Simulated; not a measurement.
Results of a calculation; reference values are marked as such.
All-electron atom: Te40+ in [He] 2s2 2p5.5 3s2 4f0.5 (fractional occupations, a model configuration).

Code: a radial shooting solver on a logarithmic mesh with Libxc functionals. Model: scalar-relativistic Kohn-Sham, r2SCAN, spin-polarised, spherical densities, finite nucleus; open shells are filled with parallel spins first (spin-orbit coupling, left out, can overturn this in heavy ions); meta-GGA in the generalised Kohn-Sham scheme; Fermi nuclear charge, rms radius 4.7423 fm.

Energy parts (eV):
part                       energy
total                 -142902.235
kinetic                151332.778
electron-nucleus      -307717.506
Hartree                 15965.356
exchange-correlation    -2482.862

Orbitals (lengths in bohr, moments of r in powers of bohr; r(max) is where P^2 peaks):
| orbital | occ. | eigenvalue (eV) | <r> | <r^4> | <r^2> | r(max) |
|---|---|---|---|---|---|---|
| 1s up | 1 | -34355.72 | 0.02779 | 2.861e-06 | 0.001046 | 0.01793 |
| 1s down | 1 | -34348.88 | 0.02779 | 2.859e-06 | 0.001046 | 0.01793 |
| 2s up | 1 | -7353.543 | 0.1173 | 0.0004412 | 0.01617 | 0.1002 |
| 2s down | 1 | -7344.173 | 0.1173 | 0.0004422 | 0.01618 | 0.1002 |
| 2p up | 3 | -6888.592 | 0.1022 | 0.0003108 | 0.01267 | 0.08013 |
| 2p down | 2.5 | -6876.759 | 0.1022 | 0.0003118 | 0.01269 | 0.08018 |
| 3s up | 1 | -2952.624 | 0.2828 | 0.01199 | 0.09090 | 0.2686 |
| 3s down | 1 | -2950.555 | 0.2828 | 0.01198 | 0.09088 | 0.2686 |
| 4f up | 0.5 | -1414.458 | 0.4316 | 0.06368 | 0.2075 | 0.3828 |
| 4f down | 0 | -1389.652 | 0.4238 | 0.05924 | 0.2000 | 0.3769 |

The highest occupied level is 4f up at -1414.5 eV. The density falls to 0.001 e/bohr^3 at r = 0.98 bohr. Spin moment in Bohr magnetons: 1. The spin density at the nucleus is -12.10 e/bohr^3 (1s -31.18, 2s 17.86, 3s 1.21). Summed over all electrons, <r^2> = 0.3897 bohr^2, which gives a Langevin (diamagnetic) susceptibility term of -0.309 x 10^-6 cm^3/mol.

Cost: the run behind this needed 0.11 s (wall time) on one thread of Arm Neoverse N1. The host was shared with other jobs.
